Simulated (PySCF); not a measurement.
**Worked example: chemical shift, span and skew from a shielding tensor**

Ga2(mu-Cl)2(F)4 (Cl₂F₄Ga₂), SMILES [F][Ga]([F])[Cl].[F][Ga]([F])[Cl] (of the two monomers; the molecule is their bridged dimer), neutral, multiplicity 1. Atoms are numbered in the order given.

```xyz
8

Ga     0.0000     0.0000     1.6092
Ga     0.0000     0.0000    -1.6092
Cl     0.0000     1.6645     0.0000
F      1.5236     0.0000     2.4344
F     -1.5236     0.0000     2.4344
Cl     0.0000    -1.6645     0.0000
F      1.5236     0.0000    -2.4344
F     -1.5236     0.0000    -2.4344
```

Geometry optimised at PBE0-D3(BJ)/def2-SVP. The isomer is the one that the SMILES or the coordinates give; other isomers of the formula were not compared.

GIAO shieldings from PySCF with B3LYP/pcSseg-1, non-relativistic, no solvent. The symmetric part of the tensor of F4 has the principal values 281.8, 299.7, 417.5 ppm. The same nucleus in CFCl3 has σ = 161.7 ppm at this level (PySCF, at its B3LYP-D3(BJ)/def2-TZVP geometry). Without spin–orbit terms, shifts of atoms bonded to Cl or Br come out too high.

### Question
Work out the isotropic shielding, the ¹⁹F shift against CFCl3, the span and the skew.

### Answer

σ(iso) = (σ11 + σ22 + σ33)/3 = 333.0 ppm. δ = σ(ref) − σ(iso) = 161.7 − (333.0) = -171.3 ppm.
Span Ω = σ33 − σ11 = 135.7 ppm. Skew κ = 3(σ(iso) − σ22)/Ω = 0.74. Tumbling in solution averages the tensor to δ; in a static solid the shielding alone would spread this spin-1/2 line over Ω.
